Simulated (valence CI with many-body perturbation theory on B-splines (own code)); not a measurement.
Hyperfine factors and g values of No97+

Calculated by relativistic CI+MBPT: three valence electrons over a frozen Dirac-Fock core [He], a basis of 11 s, 11 p, 10 d, 8 f, 5 g, 2 h functions for each j, with the one-electron correlation potential Σ1, the two-electron term Σ2, the three-electron term Σ3, Breit, model QED; selected CI, second order for the rest, scaled by the run's own slope (own B-spline code, finite nucleus).

The last digits are not significant, and no measured levels were compared; by estimate large intervals hold to a few tenths of a per cent, small ones and those within an open d or f shell to about a per cent.

A/g_I is the dipole constant over the nuclear g factor μ/I (μ in nuclear magnetons, uniformly magnetised nucleus), B/Q the quadrupole constant per barn. Both hold the static response of the core; the bare values leave it out. Large factors of s and p1/2 electrons are usually good to 5 to 10 %; those of open d and f shells near neutrality can be off by tens of per cent, and small factors of p3/2, d and f electrons come from cancelling terms and can be off by a factor of two or in sign, in half-filled shells by more. B is blank for J = 1/2, where it vanishes, and for nearly pure S terms. Energies count from the lowest level.

Levels are named by their leading jj configuration (3d3/2^4 stands for four electrons in 3d with j = 3/2), which in mixed levels can hold well under half, so a name can repeat and another be missing. Letters in brackets count levels of one name in rising energy.

```
                     Level  E (× 10³ cm⁻¹)      g  A/g_I (MHz)  A/g_I bare  B/Q (MHz/b)  B/Q bare
        (2s^2 2p1/2) J=1/2            0.00  0.556     4.97e+07    4.96e+07                       
        (2s 2p1/2^2) J=1/2          3917.8  1.918     1.33e+08    1.32e+08                       
        (2s^2 2p3/2) J=3/2           55531  1.262      2480000     2530000      5300000   5310000
(2s 2p1/2 2p3/2) J=3/2 [a]           58260  1.574     2.86e+07    2.84e+07      4130000   4130000
    (2s 2p1/2 2p3/2) J=5/2           58588  1.251     3.82e+07    3.80e+07      4980000   4990000
(2s 2p1/2 2p3/2) J=3/2 [b]           59610  0.940        67300      256000      2450000   2450000
    (2s 2p1/2 2p3/2) J=1/2           59635  1.275    -5.71e+07   -5.65e+07                       
     (2p1/2^2 2p3/2) J=3/2           63575  1.266      2340000     2450000      5200000   5210000
        (2s 2p3/2^2) J=5/2          113970  1.384     2.89e+07    2.87e+07       304000    304000
        (2s 2p3/2^2) J=1/2          115390  1.883     1.35e+08    1.33e+08                       
        (2s 2p3/2^2) J=3/2          115400  1.135    -2.40e+07   -2.36e+07      -250000   -251000
     (2p1/2 2p3/2^2) J=3/2          118420  1.403     -7180000    -7010000       124000    124000
     (2p1/2 2p3/2^2) J=5/2          118550  1.121     1.19e+07    1.20e+07       -11300    -11300
     (2p1/2 2p3/2^2) J=1/2          119350  0.555     5.01e+07    4.99e+07                       
           (2p3/2^3) J=3/2          174610  1.258      2380000     2490000     -5350000  -5360000
           (2s^2 3s) J=1/2          191090  1.956     3.96e+07    3.93e+07                       
        (2s^2 3p1/2) J=1/2          192300  0.628     1.54e+07    1.54e+07                       
   (2s 2p1/2 3s) J=1/2 [a]          193670  2.342     8.03e+07    7.95e+07                       
       (2s 2p1/2 3s) J=3/2          193940  1.473     7.47e+07    7.41e+07      -196000   -197000
   (2s 2p1/2 3s) J=1/2 [b]          194430  0.595     6.87e+07    6.84e+07                       
(2s 2p1/2 3p1/2) J=1/2 [a]          194660  0.212     -3850000    -3570000                       
    (2s 2p1/2 3p1/2) J=3/2          194920  1.027     6.67e+07    6.62e+07      -187000   -188000
(2s 2p1/2 3p1/2) J=1/2 [b]          195670  1.844     1.37e+08    1.35e+08                       
        (2p1/2^2 3s) J=1/2          198210  1.959     3.90e+07    3.86e+07                       
     (2p1/2^2 3p1/2) J=1/2          199090  0.620     1.57e+07    1.56e+07                       
        (2s^2 3p3/2) J=3/2          208710  1.302       779000      800000      1750000   1750000
        (2s^2 3d3/2) J=3/2          209370  0.768       492000      492000       344000    345000
(2s 2p1/2 3p3/2) J=3/2 [a]          211280  1.375      5630000     5590000      1730000   1730000
    (2s 2p1/2 3p3/2) J=5/2          211560  1.273     3.73e+07    3.70e+07      1550000   1550000
(2s 2p1/2 3p3/2) J=3/2 [b]          211650  1.208     2.03e+07    2.02e+07       509000    509000
    (2s 2p1/2 3p3/2) J=1/2          211680  1.348    -6.03e+07   -5.97e+07                       
(2s 2p1/2 3d3/2) J=3/2 [a]          211820  0.583     -9630000    -9480000       328000    329000
    (2s 2p1/2 3d3/2) J=5/2          212120  0.956     3.72e+07    3.69e+07       159000    161000
(2s 2p1/2 3d3/2) J=3/2 [b]          212280  1.081     3.50e+07    3.46e+07       217000    217000
    (2s 2p1/2 3d3/2) J=1/2          212330  0.458    -6.08e+07   -6.04e+07                       
        (2s^2 3d5/2) J=5/2          213120  1.171       307000      306000       352000    354000
(2s 2p1/2 3d5/2) J=5/2 [a]          215610  1.280      7590000     7500000       340000    341000
     (2p1/2^2 3p3/2) J=3/2          215620  1.280     -3420000    -3360000      1560000   1560000
    (2s 2p1/2 3d5/2) J=7/2          215890  1.188     2.65e+07    2.63e+07       141000    143000
(2s 2p1/2 3d5/2) J=5/2 [b]          216020  1.065      3320000     3330000       409000    410000
```

Run time: the run behind this took 98 s of wall time on one thread of Arm Neoverse V1. The host was shared with other jobs, which can slow a run.
